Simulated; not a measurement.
Reactions of CH$_{6}$BNSi (`B[SiH2]C=N`).

Isolated molecules relaxed with PBE0-D4/def2-TZVP; ΔE leaves out vibrations. CBS: MP2 limit from def2 TZ/QZ plus the TZ coupled-cluster correction, frozen cores. This one scheme is used for every species, atoms too. DFT in def2-TZVPP. No spin–orbit coupling; open shells (•) take unrestricted orbitals. Spin–orbit coupling would lower the free atoms: a little for B, C, Si. Bonds to Se are less sure, by a few kJ/mol each and by 10 to 20 or more in all where they break to atoms, as the def2 sets lack core-valence functions. Scalar relativity is left out up to krypton. Each species was taken in one conformer, which may not be the lowest.

```csv
reaction,CCSD(T)/CBS(def2) (kcal/mol)
`B[SiH2]C=N` + H₂Se → `N=C[SiH2][SeH]` + BH₃,-19.7
`B[SiH2]C=N` + HCl → `B[SiH2]Cl` + `C=N`,-25.1
`B[SiH2]C=N` + `C[CH2][AlH][CH3]` → `[BH2][Al]([CH3])[CH2]C` + `N=C[SiH3]`,2.8
`B[SiH2]C=N` + `OBF` → `B[SiH2]OBF` + `C=N`,-22.6
`B[SiH2]C=N` + NH₃ → `N=C[SiH2]N` + BH₃,-15.3
`B[SiH2]C=N` + `C=C` → `C=C[SiH2]C=N` + BH₃,?
`B[SiH2]C=N` + H–F → `N=C[SiH2]F` + BH₃,-34.9
`B[SiH2]C=N` → B• + C• + 6 H• + N• + Si•,?
`B[SiH2]C=N` → `B1CN[SiH2]1`,-18.6
`B[SiH2]C=N` + CH₃OH → `B[SiH2]OC` + `C=N`,?
```

**Question.** Fill in the missing values. (Estimate.)

**Answer.** The program gave: `B[SiH2]C=N` + `C=C` → `C=C[SiH2]C=N` + BH₃: -4.1 kcal/mol; `B[SiH2]C=N` → B• + C• + 6 H• + N• + Si•: +808.9 kcal/mol; `B[SiH2]C=N` + CH₃OH → `B[SiH2]OC` + `C=N`: -23.2 kcal/mol.

Largest T1 diagnostic: 0.014, for B•.

Wall times of runs on species here (2 to 15 atoms): PBE0-D4/def2-TZVPP single point (21 runs), 0.15 to 3.7 s each; CCSD(T)/def2-TZVPP single point (21 runs), 0.25 s to 16 min each; PBE0-D4/def2-TZVP relaxation (21 runs), 0.65 to 77 s each; PBE0-D4/def2-TZVP vibrational analysis (18 runs), 1.2 s to 2.4 min each. They ran on 2 to 4 threads of various AMD EPYC, Arm Neoverse and Intel Xeon processors (where recorded). Some hosts were shared, and the program was a development build.
